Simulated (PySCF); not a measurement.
Screening by computed properties: pick the candidate that meets the target.

All species are isolated and taken at one optimised geometry, non-relativistic unless stated; the electronic structure was computed with PySCF and density fitting.

The conformers computed, where there is a choice (atom-mapped SMILES and torsion angles):
- `[CH3:1][O:2][SiH2:3][CH:4][SiH3:5]`: C1–O2–Si3–C4 179°, O2–Si3–C4–Si5 1°
- `[CH:1]#[C:2][SiH2:3][CH2:4][Si:5]([F:6])[CH:7]([F:8])[F:9]`: C2–Si3–C4–Si5 -64°, Si3–C4–Si5–F6 -167°, C4–Si5–C7–F8 91°
- `[CH3:1][O:2][SiH2:3][CH2:4][SiH2:5]`: C1–O2–Si3–C4 179°, O2–Si3–C4–Si5 13°
- `[CH2:1]=[CH:2][C@H:3]([CH3:4])[C:5]([CH3:6])[S-:7]`: C1–C2–C3–C4 -142°, C2–C3–C5–C6 -80°
- `[CH2:1]=[C:2]([CH3:3])[CH2:4][C@H:5]1[CH2:6][S+:7]1`: C1–C2–C4–C5 6°, C2–C4–C5–C6 -162°
- `[CH:1]#[C:2][SiH2:3][CH2:4][Si@@H:5]([F:6])[C:7]([F:8])[F:9]`: C2–Si3–C4–Si5 179°, Si3–C4–Si5–F6 59°, C4–Si5–C7–F8 40°
- `[CH2:1][NH:2][SiH2:3][CH2:4][S:5][SiH3:6]`: C1–N2–Si3–C4 -179°, N2–Si3–C4–S5 -175°, Si3–C4–S5–Si6 -174°

Task: Wanted: isotropic g value between 2.0025 and 2.0038 (unrestricted B3LYP/pcH-1, mean-field spin–orbit) and smallest rotational constant below 1.2 GHz (GFN2-xTB), at GFN2-xTB geometries. Which candidate meets both?
A. `C#C[SiH2]C[Si](F)C(F)F` [radical]
B. `CO[SiH2]C[SiH2]` [radical]
C. `C#C[SiH2]C[Si@@H](F)[C](F)F` [radical]
D. `CO[SiH2][CH][SiH3]` [radical]
E. `C=C(C)C[C@H]1C[S+]1` [radical]
F. `[SiH3]SC[SiH2]N[CH2]` [radical]
G. `C=C[C@H](C)[C](C)[S-]` [radical]

Result: F. Computed values:
```
                              species  isotropic g value  smallest rotational constant
     C#C[SiH2]C[Si](F)C(F)F [radical]            2.00235                     0.647 GHz
         CO[SiH2][CH][SiH3] [radical]            2.00269                     1.266 GHz
       [SiH3]SC[SiH2]N[CH2] [radical]            2.00284                     0.581 GHz
            CO[SiH2]C[SiH2] [radical]            2.00352                     1.455 GHz
C#C[SiH2]C[Si@@H](F)[C](F)F [radical]            2.00410                     0.401 GHz
      C=C[C@H](C)[C](C)[S-] [radical]            2.00856                     1.331 GHz
        C=C(C)C[C@H]1C[S+]1 [radical]            2.01386                     1.061 GHz
```

Time and hardware: 7 timed runs behind this (inputs of 14 to 17 atoms) needed 39 s to 2.4 min of wall time each (median 1.8 min), on one thread of Arm Neoverse V1 or Arm Neoverse V2. The hosts were shared with other jobs.
